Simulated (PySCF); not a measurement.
The PySCF input:
```python
from pyscf import gto, scf, dft

mol = gto.Mole()
mol.atom = '''
    S    -0.80955851   -0.03765018    0.59460666
    S     0.80955851    0.03765018   -0.59460666
    H    -1.71863123   -0.08126760   -0.40514565
    H     1.71863123    0.08126760    0.40514566
'''
mol.basis = '6-31g'
mol.charge = 1
mol.spin = 1
mol.verbose = 5
mol.build()

mf = dft.UKS(mol)
mf.xc = 'o3lyp'
mf.kernel()
```

Task: What does this run give for the number of basis functions, Mulliken (on the basis functions themselves) charges in atom order, total energy, nuclear repulsion energy, <S^2>?

Result: 
- number of basis functions = 30
- Mulliken (on the basis functions themselves) charges in atom order = S1 0.30, S2 0.30, H3 0.20, H4 0.20
- total energy = -797.122238 Ha
- nuclear repulsion energy = 86.7333 Eh
- <S^2> = 0.752

These values belong to the state on which the SCF converged, which isn't shown to be the lowest.
